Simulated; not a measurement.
Lr, configuration [Rn] 5f14 7s2 7p1. Calculated with a radial shooting solver on a logarithmic mesh with Libxc functionals: scalar-relativistic Kohn-Sham, Slater X-alpha with alpha = 1.008, spin-polarised, spherical densities, finite nucleus; open shells are filled with parallel spins first (spin-orbit coupling, left out, can overturn this in heavy ions); Fermi nuclear charge, rms radius 5.95 fm (estimated from 0.836 A^(1/3) + 0.57 fm).

Normalised radial functions P(r) = r R(r), r in bohr:

r	5f up	7s down
0.002979	0.0000	0.0534
0.004892	0.0000	0.0529
0.007969	0.0001	0.0357
0.01309	0.0008	-0.0066
0.02132	0.0043	-0.0614
0.03501	0.0215	-0.0725
0.05749	0.0894	0.0266
0.09365	0.2763	0.1089
0.1538	0.5573	-0.0661
0.2525	0.4760	-0.0949
0.4114	-0.3628	0.2077
0.6756	-1.1015	-0.1248
1.101	-0.8684	-0.2587
1.807	-0.3361	0.4031
2.968	-0.0668	0.6470
4.835	-0.0058	0.2807
7.939	-0.0001	0.0343
12.93	0.0000	0.0009

5f up: eigenvalue -21.692 eV, 1 radial node at r = 0.345 bohr, <r> = 0.945 bohr, 90 % of the charge inside 1.48 bohr. 7s down: eigenvalue -7.454 eV, 6 radial nodes at r = 0.0123, 0.0522, 0.135, 0.291, 0.603, 1.37 bohr, <r> = 3.06 bohr, 90 % of the charge inside 4.45 bohr.

Timing: the calculation behind this took 0.45 s (wall time) on one thread (processor not recorded).
